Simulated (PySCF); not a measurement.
Geometry (Å), X unknown:
| atom | x | y | z |
| --- | --- | --- | --- |
| X1 | 1.12 | 1.09 | 0.76 |
| H2 | 1.01 | 2.03 | 2.20 |
| H3 | 2.41 | 0.94 | -0.39 |
| N4 | -0.78 | 1.33 | -0.38 |
| C5 | -0.66 | 1.62 | -1.81 |
| X6 | -1.59 | -0.69 | 0.16 |
| H7 | -1.57 | -1.66 | -1.27 |
| H8 | -2.82 | -0.49 | 1.36 |
| N9 | 0.37 | -0.97 | 1.20 |
| C10 | 1.20 | -2.09 | 0.76 |
| H11 | -1.35 | 2.05 | 0.06 |
| H12 | -0.16 | 2.59 | -2.00 |
| H13 | -1.64 | 1.65 | -2.32 |
| H14 | -0.06 | 0.84 | -2.30 |
| H15 | 0.20 | -1.06 | 2.20 |
| H16 | 1.39 | -2.01 | -0.32 |
| H17 | 0.71 | -3.07 | 0.93 |
| H18 | 2.18 | -2.11 | 1.26 |

Total charge 0, multiplicity 1, PBE0-D3(BJ)/def2-SVP geometry.

GIAO shieldings of the other atoms, PBE0, x2c-TZVPall-2c with free s on X and pcSseg-1 elsewhere, two-component X2C with screened spin–orbit coupling, gas phase (PySCF).

| atoms | spin-free (ppm) | with spin–orbit (ppm) |
| --- | --- | --- |
| N4/N9 | 231.2 | 235.2 |
| C5/C10 | 145.5 | 145.8 |
| H2/H3/H7/H8 | 26.23 | 23.91 |
| H11/H15 | 30.61 | 30.53 |
| H12/H13/H14/H16/H17/H18 | 28.49 | 28.38 |

The difference holds spin–orbit coupling.

**Question.** What is X, and roughly what is its own shielding with spin–orbit coupling?

**Answer.** X is indium (In); σ = 3733 ppm at X1. The compound is (H2In-mu-NHMe)2.

Timing: of two timed runs behind this (inputs of 18 atoms), the shorter took 2.3 min of wall time and the longer 6.4 min, on one thread of Intel Xeon 6975P-C. The hosts were shared with other jobs.
